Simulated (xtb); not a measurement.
Cl$_{2}$Pb, charge -1, doublet, geometry from GFN2-xTB (such geometries of metal compounds can be far from the true shape) (a state made from the parent by changing its charge; the spin is typed, not shown lowest).

Here is a job for xtb.
```
$ xtb mol.xyz --gfn 2 --chrg -1 --uhf 1 --etemp 3000 --json

# file mol.xyz
3

Pb     0.00704312    -0.01025569     0.42593907
Cl     1.47900338     1.68337558    -1.01206530
Cl    -1.51297608    -1.63390696    -1.04246435
```

**Question.** What total energy (a free energy at this electronic temperature) does GFN2-xTB run with xtb 6.7.1 give?

**Answer.** -11.708001 Ha

**Question.** What is the computed partial charges in atom order (GFN2-xTB)?

**Answer.** Pb1 0.35, Cl2 -0.67, Cl3 -0.67
